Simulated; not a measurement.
Reactions of `CN[SiH2]F`.

Gas-phase electronic energies from the program, PBE0-D4/def2-TZVP geometries. CBS: MP2 limit from def2 TZ/QZ plus the TZ coupled-cluster correction, frozen cores. This one scheme is used for every species. DFT in def2-TZVPP. B3LYP here is the variant with VWN-RPA as its local correlation; programs differ in this. Elements past krypton have def2 core potentials. For Ge, Sn outer-core shells are correlated without core-valence functions, which leaves a few kJ/mol of doubt a bond. Scalar relativity is left out up to krypton. One conformer a species, not always the lowest.

```csv
reaction,CCSD/CBS(def2) (kcal/mol),B3LYP-D4 (kcal/mol)
`CN[SiH2]F` + `OCO` → `COCO` + `N[SiH2]F`,1.0,0.6
`CN[SiH2]F` + `[NH2][AlH2]` → `F[SiH2][NH][AlH2]` + CH₃NH₂,-0.9,-0.1
`CN[SiH2]F` + `[OH][SnH2][AlH2]` → `CN[SiH2][AlH2]` + `[OH][SnH2][F]`,35.1,33.5
`CN[SiH2]F` + `C[NH][GeH3]` → `C[NH][GeH2][CH3]` + `N[SiH2]F`,-17.7,-16.1
`CN[SiH2]F` + H₂ → `CN[SiH3]` + H–F,32.9,33.8
`CN[SiH2]F` + `CCC(C)Cl` → `CN[SiH2]Cl` + `CCC(C)F`,14.2,12.7
`CN[SiH2]F` + `BNBN[SiH3]` → `BN[SiH2]NC` + `FBN[SiH3]`,7.8,7.5
`CN[SiH2]F` + `NC[SiH3]` → `F[SiH2]NC[SiH3]` + CH₃NH₂,1.6,1.2
`CN[SiH2]F` + `NCF` → `FCN[SiH2]F` + CH₃NH₂,2.7,3.0
`CN[SiH2]F` + `O[SiH3]` → `F[SiH2]O[SiH3]` + CH₃NH₂,-14.0,-13.4
```

Q: Give the CCSD(T)/CBS values in the same order. (An estimate is asked.)

A: the program gave: 0.9, -0.9, 34.4, -17.9, 33.2, 14.6, 7.9, 1.4, 2.7, -13.4 kcal/mol.

Largest T1 diagnostic: 0.014, for `[OH][SnH2][F]`.

Wall times of runs on species here (2 to 14 atoms): PBE0-D4/def2-TZVPP single point (27 runs), 0.05 to 5.5 s each; PBE0-D4/def2-TZVP vibrational analysis (20 runs), 0.15 s to 3.3 min each. They ran on 2 to 4 threads of various AMD EPYC, Arm Neoverse and Intel Xeon processors (where recorded). Some hosts were shared, and the program was a development build.
